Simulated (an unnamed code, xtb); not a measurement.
One start relaxed at several levels (xtb for GFN2-xTB, else the unnamed code in def2-TZVP; correlated levels with the program's default frozen cores; the unnamed code runs restricted): [GaHCl]+, start shape: linear.

```xyz
3

Ga     0.0744     0.1576     0.1659
H      0.5549     1.1763     1.2382
Cl    -0.6293    -1.3340    -1.4041
```
Charge +1, spin multiplicity 1.

CCSD(T) started from a stationary point reached with frozen-core MP2/def2-TZVP. Bonds are judged by distance (1.2 times the sum of covalent radii, 1.32 for bridging hydrogen, 1.5 where pieces are held stiffly; atoms across a flat four-ring of two O, N, S or halogen bridges, and doubly bridged s-block atoms, are not joined).

```json
[
 {"level": "GFN2-xTB", "first stationary point": "minimum", "lowering from it (kcal/mol)": "0.0", "final structure": "same bonds, linear", "point group": "C∞v", "Cl–Ga bonds (Å)": "2.062", "Ga–H bonds (Å)": "1.578", "lowest mode (cm⁻¹)": "404", "rough cost (core-s, shared machine)": "-"},
 {"level": "MP2", "first stationary point": "minimum", "lowering from it (kcal/mol)": "0.0", "final structure": "same bonds, linear", "point group": "C∞v", "Cl–Ga bonds (Å)": "2.024", "Ga–H bonds (Å)": "1.510", "lowest mode (cm⁻¹)": "477", "rough cost (core-s, shared machine)": "70"},
 {"level": "CCSD(T)", "first stationary point": "minimum", "lowering from it (kcal/mol)": "0.0", "final structure": "same bonds, linear", "point group": "C∞v", "Cl–Ga bonds (Å)": "…", "Ga–H bonds (Å)": "…", "lowest mode (cm⁻¹)": "…", "rough cost (core-s, shared machine)": "600 (from a pre-relaxed start)"}
]
```

Problem. Estimate the withheld CCSD(T) entries.

Solution. 
- CCSD(T), Cl–Ga bonds (Å): 2.033
- CCSD(T), Ga–H bonds (Å): 1.521
- CCSD(T), lowest mode (cm⁻¹): 463
